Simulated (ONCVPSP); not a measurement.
**plutonium (Pu): one change to an ONCV potential, before and after**

plutonium, optimised norm-conserving Vanderbilt (ONCV), made with ONCVPSP 4.0.1 (PBEsol, scalar-relativistic). Core [Xe] 4f14 5d10, reference 5f6 6s2 6p6 7s2. Waves: 6s+7s: rc 2.50 bohr, ncon 5, nbas 8, qcut 5.1 1/bohr, 2 projectors; 6p: rc 2.05 bohr, ncon 4, nbas 7, qcut 4.3 1/bohr, 2 projectors, debl 2.8 Ha; d scattering state at 0.42 Ha: rc 2.55 bohr, ncon 4, nbas 8, qcut 4.4 1/bohr, 2 projectors, debl 3.3 Ha; 5f: rc 1.40 bohr, ncon 4, nbas 8, qcut 11.3 1/bohr, 1 projector. Local part: polynomial inside 1.00 bohr (lpopt 5, dvloc0 -1 Ha). Core correction: Teter function fitted to the true core (icmod 2), fcfact 0.25.

In the d channel the program set the typed energies aside and used 0.050, 3.350 Ha.

All-electron outer shells of the reference configuration (PBEsol, scalar-relativistic, ld1.x):

| shell | level (eV) | outermost node (bohr) | outermost maximum (bohr) |
| --- | --- | --- | --- |
| 6s | -49.08 | 0.75 | 1.29 |
| 6p | -22.41 | 0.85 | 1.56 |
| 7s | -3.88 | 1.69 | 3.47 |
| 5f | -2.00 | 0.42 | 0.99 |

Change: f: qcut 8.3.

Cutoffs: the cutoffs (Ha) at which the residual kinetic energy of the hardest occupied pseudo-wave falls to 1 and 0.1 mHa per electron; they do not see the model core or the augmentation charge, which bear on the density cutoff. Errors are all-electron minus pseudo energies relative to the spin-unpolarised reference configuration.

Task: What does the change do?

Result: The potential gets harder (51 Ha and 58 Ha → 119 Ha and 141 Ha); both files keep a bound ghost (p, s); the errors of the 3 common tests hardly move.

```tsv
quantity	base	changed
cutoff, loose	51 Ha	119 Ha
cutoff, tight	58 Ha	141 Ha
loose cutoff by channel	s 10 Ha, p 16 Ha, f 51 Ha	s 10 Ha, p 16 Ha, f 119 Ha
bound ghosts	s, p	s, p
GHOST(+) flags under 300 eV	d at 30.3 eV	d at 30.3 eV
tests with a reliable result	3 of 4	3 of 4
error for 5f6 6s2 6p6 7s1, meV [ΔE 6.36 eV]	-4.4	-4.3
error for 5f6 6s2 6p6 7s0, meV [ΔE 18.01 eV]	-12	-12
error for 5f6 6s2 6p6 7s1.5, meV [ΔE 2.55 eV]	-1.3	-1.3
s: phases at 2.54 bohr within 0.05 rad from the reference energy up to (Ha; the scan ends near 5)	3.4	3.4
p: phases at 2.09 bohr within 0.05 rad from the reference energy up to (Ha; the scan ends near 5)	to the end of the scan	to the end of the scan
d: phases at 2.59 bohr within 0.05 rad from the reference energy up to (Ha; the scan ends near 5)	1.1	1.1
f: phases at 1.42 bohr within 0.05 rad from the reference energy up to (Ha; the scan ends near 5)	4.6	3.6
rms error of d²Exc/dni dnj with the model core, mHa	1.30	1.41
```

 A true bound ghost makes a file unfit for plane-wave use even where its test errors are small: the radial tests pick states by their node count and pass the ghost by.

The phases are scanned on a grid, which can step over a narrow ghost, so a range of agreement may be shorter than given.

Of two timed runs behind this, the shorter took 8.5 s of wall time and the longer 8.9 s, on one thread (processor not recorded).
